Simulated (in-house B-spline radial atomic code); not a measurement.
## Ionising Bk⁶⁺ with different functionals

Computed with an all-electron radial atomic-structure program (B-spline basis): four-component Dirac-Coulomb Hamiltonian, Fermi nucleus of rms radius 5.81532 fm, spin-restricted, spherical fractional occupations for the functionals. The ionisation energy is the difference of two self-consistent energies, [Rn] 5f5 → [Rn] 5f4, without Breit or QED terms; ε is the level of the shell that loses the electron (mean over j). The electron is taken from both j subshells in proportion to 2j + 1, so the result is a j average, not the step between ground levels.

Hybrids are left out here: with spherical fractional occupations of an open shell their exact exchange keeps a self-interaction that integer-occupation calculations don't have.

```tsv
method	rung	ΔSCF (eV)	-ε(5f) (eV)
LDA VWN5	LDA	92.03	82.55
relativistic LDA	LDA	92.26	82.78
LDA PW92	LDA	92.02	82.55
LDA exchange-only	LDA	90.07	80.62
PBE	GGA	91.76	82.29
PBEsol	GGA	91.80	82.33
BLYP	GGA	91.45	81.99
RPBE	GGA	91.72	82.25
PW91	GGA	91.84	82.36
BP86	GGA	91.85	82.37
AM05	GGA	91.85	82.37
OLYP	GGA	92.36	82.85
```

(1) How do they compare with the NIST value?

Results:

(1) NIST lists 90 eV ± 2 (tabulated theory, ground level to ground level). Errors run from +0.07 to +2.36 eV; all lie within about twice that uncertainty, so the table can't rank the methods.

Timing: 12 timed runs behind this took 3.8 to 4.3 s of wall time each (median 4.1 s), on one thread (processor not recorded).
